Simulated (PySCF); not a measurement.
Positional isomers: azulene methoxy. All species are isolated molecules in the gas phase. One relaxed conformer stands for each flexible species; it need not be the lowest. Strings in code marks are SMILES.

Computed with B3LYP-D3(BJ)/def2-TZVP // PBE0-D4/def2-SVP (PySCF). All candidates: neutral, multiplicity 1. B3LYP has the VWN-RPA correlation part, as in Gaussian. Delta-SCF ions had no search for a lower state. 

HOMO–LUMO gap: 2.98 eV
vertical ionisation energy (Delta-SCF): 6.90 eV
LUMO: -2.22 eV

Problem. Say which member has these values.
A) `COc1ccc2cccc-2cc1` (C–O–C–C torsion 0°)
B) `COc1cc2cccccc-2c1` (C–O–C–C torsion 0°)
C) `COc1cccc2cccc-2c1` (C–O–C–C torsion 180°)

Solution. C, `COc1cccc2cccc-2c1` (C–O–C–C torsion 180°). The others give `COc1ccc2cccc-2cc1` (C–O–C–C torsion 0°): 3.51 eV, 7.11 eV, -1.88 eV; `COc1cc2cccccc-2c1` (C–O–C–C torsion 0°): 3.59 eV, 7.25 eV, -1.93 eV
